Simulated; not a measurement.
Two structures of CH3BF2, singlet, reached by relaxing down either side of one saddle point (PBE0-D4/def2-TZVP). Energies are electronic, without zero-point energy. Computed with an electronic-structure code (basis: def2-TZVPP and def2-QZVPP); correlated methods freeze the cores. Extrapolation: Hartree–Fock as exp(−7.88 √X), correlation as X^−2.97. First:

B1  (0.499, -0.426, 0.549)
F2  (1.484, -1.201, 0.124)
C3  (-0.397, 0.374, -0.438)
H4  (0.180, 0.763, -1.279)
F5  (0.312, -0.398, 1.858)
H6  (-1.147, -0.303, -0.863)
H7  (-0.930, 1.190, 0.050)
(Å)

Second:

```tsv
atom	x (Å)	y (Å)	z (Å)
B1	-0.2424	-0.0448	1.1295
F2	1.7925	-0.5623	-1.2476
C3	-0.7352	0.3094	-0.1154
H4	0.9738	-0.2816	-0.8673
F5	0.2568	-0.3856	2.2494
H6	-1.3641	-0.3684	-0.6814
H7	-0.6816	1.3334	-0.4673
```

(1) Which bonds change from the first to the second?

(2) Give the saddle point's structure and its height above each. (An estimate is asked for; the value comes from the calculation.)

The T1 diagnostic stays at or below 0.014.

## Answers

(1) CH₃BF₂ ([CH3][B]([F])[F]) → CH₂BF ([CH2][B][F]) + HF; bonds formed: F2–H4; bonds broken: B1–F2, C3–H4.

(2) Computed: 96.38 kcal/mol above the first and 8.96 kcal/mol above the second (CCSD(T) at an estimated basis limit (MP2 extrapolated from triple and quadruple zeta, plus CCSD(T) − MP2 in triple zeta)).
```
7
angstrom
B 0.1536 -0.1865 0.7139
F 1.3216 -0.9394 -0.3864
C -0.7120 0.3990 -0.2447
H 0.8838 -0.1324 -0.8186
F 0.6671 -0.2851 1.8964
H -0.9818 -0.1065 -1.1667
H -1.3323 1.2508 0.0059
```

Labels in which every atom is bracketed show which atoms are joined, not bond orders.

For scale, one of the runs: CCSD(T)/def2-TZVPP, 166 basis functions, launched by `dft run in.yaml --threads 2 --pin off --events-out ev --progress --plain --max-ram 4352MiB`. Time: 37 s of wall clock on 2 CPU threads of an Arm Neoverse V1; the host was shared. Peak host memory: 1.5 GiB.
